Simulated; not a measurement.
Total energies of MoCp2(C2H4) (C₁₂H₁₄Mo) from the program at PBE-D4/def2-TZVP, gas phase (1 Eh = 27.2114 eV = 2625.5 kJ/mol). The reference geometry is relaxed at PBE-D4/def2-SVP.

```json
{"state": "charge 0 singlet", "geometry": "reference", "energy (Eh)": "-533.54890"}
{"state": "charge 1 doublet", "geometry": "reference", "energy (Eh)": "-533.32773"}
{"state": "charge -1 doublet", "geometry": "reference", "energy (Eh)": "-533.51629"}
{"state": "charge -1 doublet", "geometry": "relaxed at PBE-D4/def2-SVP", "energy (Eh)": "-533.54358"}
{"state": "charge 0 triplet", "geometry": "relaxed at PBE-D4/def2-SVP", "energy (Eh)": "-533.50665"}
{"state": "free Mo atom (septet)", "geometry": "–", "energy (Eh)": "-68.12409"}
{"state": "free C atom (triplet)", "geometry": "–", "energy (Eh)": "-37.79597"}
{"state": "free H atom (doublet)", "geometry": "–", "energy (Eh)": "-0.49962"}
```

In the def2 sets Mo takes a core potential; there is no spin–orbit coupling. Single mean-field runs in def2-TZVP are fitted with def2-universal-jkfit.

(1) Work out the vertical ionisation energy to the doublet.

(2) Work out the vertical electron affinity, to the doublet.

(3) Give the fundamental gap IE − EA, the Mulliken electronegativity (IE + EA)/2 and the hardness (IE − EA)/2.

(4) How much does the charge -1 doublet relax, and what is the adiabatic electron affinity?

(5) Which of the charge 0 states is lowest, and how far above it are the others?

(6) What is the binding energy per atom against free atoms?

(1) E(charge 1 doublet) − E(charge 0 singlet) = -533.32773 − (-533.54890) = 0.22117 Eh = 6.02 eV. For comparison, −ε of the highest occupied level is 3.63 eV at this level, 2.39 eV less.

(2) E(charge 0 singlet) − E(charge -1 doublet) = -533.54890 − (-533.51629) = -0.03261 Eh = -0.89 eV; negative, so the extra electron isn't bound. The basis lacks diffuse functions, which makes affinities too small.

(3) From the values in Eh: IE − EA = 0.22117 − (-0.03261) = 0.25378 Eh = 6.91 eV; (IE + EA)/2 = 2.57 eV; (IE − EA)/2 = 3.45 eV. The HOMO–LUMO gap of the same run is 2.60 eV, 4.31 eV smaller than the fundamental gap.

(4) Relaxation: -533.51629 − (-533.54358) = 0.02729 Eh = 0.74 eV. Adiabatic electron affinity: -0.00532 Eh = -0.14 eV, without zero-point energy. 

(5) The singlet. triplet: -533.50665 − (-533.54890) = 0.04225 Eh = 110.9 kJ/mol. A quintet, which d4 allows, wasn't run and may lie lower.

(6) Atoms: 1 × (-68.12409) + 12 × (-37.79597) + 14 × (-0.49962) = -528.67041 Eh. Binding: -528.67041 − (-533.54890) = 4.87849 Eh = 132.75 eV, or 4.92 eV for each of 27 atoms (no zero-point energy, no counterpoise term).

At PBE-D4/def2-TZVP the highest occupied level of the charge -1 doublet lies above zero (up to 2.66 eV). By energy differences it is unbound by 0.89 eV (vertical, to the charge 0 singlet, at PBE-D4/def2-TZVP) and held by the finite basis. At PBE-D4/def2-TZVP the highest occupied level of the relaxed charge -1 doublet lies above zero (up to 1.31 eV). By energy differences, losing it releases 0.14 eV (each at its own geometry, to the charge 0 singlet, at PBE-D4/def2-TZVP). At PBE-D4/def2-TZVP the gap within one spin of the charge -1 doublet nearly closes, so an electron or hole may be smeared out by delocalisation error.

Timing: 5 timed runs behind this (PBE-D4/def2-TZVP single point; inputs of 27 atoms) took 3.7 to 5.5 s of wall time each (median 5 s), on one NVIDIA H100 GPU, with 2 threads of AMD EPYC 7R13. Launch command: `dft run in.yaml --threads 2 --pin off --events-out ev --progress --plain --max-ram 22528MiB --backend cuda --devices 0, --max-vram 18GiB`. The hosts and some GPUs were shared, so the times are rough. The program was a development build.
